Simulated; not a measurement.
Reactions of `OBCS[SiH3]`.

Calculated with an electronic-structure code (gas phase, PBE0-D4/def2-TZVP geometries, no zero-point term in ΔE). CCSD(T)/CBS is the MP2 limit (def2-TZVPP, def2-QZVPP) plus CCSD(T) − MP2 in def2-TZVPP, frozen cores. This one scheme is used for every species, atoms too. Functionals use def2-TZVPP. Open shells (•) are unrestricted, without spin–orbit coupling. Spin–orbit coupling would lower the free atoms: a little for B, C, O, S, Si. Each species was taken in one conformer, which may not be the lowest.

| reaction | B2PLYP (kJ/mol) | ωB97X-V (kJ/mol) | PBE0-D4 (kJ/mol) |
| --- | --- | --- | --- |
| `OBCS[SiH3]` + `OCF` → `OBOCF` + `CS[SiH3]` | -129 | -125 | -121 |
| `OBCS[SiH3]` → `BO[SiH2]SC` | -87 | -83 | -75 |
| `OBCS[SiH3]` + HCl → `OBCl` + `CS[SiH3]` | -96 | -93 | -93 |
| `OBCS[SiH3]` + `OCS` → `OBSCO` + `CS[SiH3]` | -81 | -79 | -83 |
| `OBCS[SiH3]` + CH₃OH → `COCS[SiH3]` + `BO` | 65 | 62 | 68 |
| `OBCS[SiH3]` + HCl → `OBCCl` + `[SiH3]S` | -2 | -1 | 1 |
| `OBCS[SiH3]` → B• + C• + 7 H• + O• + S• + Si• | 4225 | 4295 | 4270 |
| `OBCS[SiH3]` + `FCCl` → `OBC(F)Cl` + `CS[SiH3]` | -3 | -3 | -2 |
| `OBCS[SiH3]` + `CC(C)F` → `CC(C)BO` + `FCS[SiH3]` | 39 | 39 | 37 |
| `OBCS[SiH3]` + H₂ → `CBO` + `[SiH3]S` | -84 | -79 | -77 |

(1) Give the CCSD(T)/CBS values in the same order. (Estimate.)

Largest T1 diagnostic: 0.014, for B•.

Results:

(1) The program gave: -123, -85, -90, -78, 69, 3, 4274, -2, 39, -76 kJ/mol.

Wall-clock times of runs on species here (2 to 14 atoms): PBE0-D4/def2-TZVPP single point (21 runs), 0.05 to 6 s each; PBE0-D4/def2-TZVP vibrational analysis (18 runs), 0.15 s to 5.4 min each. They ran on 2 to 4 threads of various AMD EPYC, Arm Neoverse and Intel Xeon processors (where recorded). Some hosts were shared, so the times are rough. The program was a development build.
